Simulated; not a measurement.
Computed with frozen-core CCSD(T)/cc-pVQZ // B3LYP-D3(BJ)/def2-TZVP.

Input:
```yaml
crystal:
  periodic: [false, false, false]
  atoms:
    - { symbol: C, position_ang: [-0.964641, -0.130073, -0.057504] }
    - { symbol: S, position_ang: [0.285187, 1.186798, -0.258946] }
    - { symbol: C, position_ang: [1.680455, 0.303512, 0.086026] }
    - { symbol: N, position_ang: [2.653601, -0.276088, 0.318145] }
    - { symbol: H, position_ang: [-0.950884, -0.510001, 0.960234] }
    - { symbol: H, position_ang: [-1.920444, 0.349679, -0.261378] }
    - { symbol: H, position_ang: [-0.790477, -0.927678, -0.77432] }
basis:
  gaussian: { orbitals: cc-pVQZ }
correlation:
  method: ccsd_t
```

Output:

```
Functional definition: HF
1854 factors; integrals over basis functions are off by at most 1.0e-3 eV
mean field evaluation 1: about -14404.9702 eV, gradient 3.8e1 eV
mean field evaluation 2: about -14405.1181 eV, gradient 3.8e1 eV
mean field evaluation 4: about -14408.8502 eV, gradient 4.7e0 eV
mean field evaluation 8: about -14408.9545 eV, gradient 4.8e-1 eV
mean field evaluation 16: about -14404.9700 eV, gradient 3.8e1 eV
mean field -14408.95599266 eV, -529.5193659890 hartree, gradient 2.4e-6 eV, S^2 0.000000; 0 other end points of the search recorded, 0 dependent functions left out
8 core orbitals not correlated
reference -14408.95599266 eV, -529.5193659890 hartree; 11, 11 occupied and 295, 295 virtual orbitals, 1854 factors
second order -20.00804191 eV of doubles, -0.00000000 eV of singles
cycle   1  -19.73766935 eV  change    2.7e-1 eV  update   1.1e-1
cycle   2  -20.33198079 eV  change   -5.9e-1 eV  update   3.5e-2
cycle   3  -20.45622122 eV  change   -1.2e-1 eV  update   1.6e-2
cycle   4  -20.45083138 eV  change    5.4e-3 eV  update   4.1e-3
cycle   5  -20.45303455 eV  change   -2.2e-3 eV  update   1.9e-3
cycle   6  -20.45353228 eV  change   -5.0e-4 eV  update   4.5e-4
cycle   7  -20.45341384 eV  change    1.2e-4 eV  update   1.9e-4
cycle   8  -20.45342792 eV  change   -1.4e-5 eV  update   6.0e-5
cycle   9  -20.45343103 eV  change   -3.1e-6 eV  update   2.5e-5
perturbative correction -1.08150757 eV, -0.0397446700 hartree
Total energy: -14430.49093126 eV, -530.3107603857 hartree
```

Cost: around 50 core-minutes (rough).
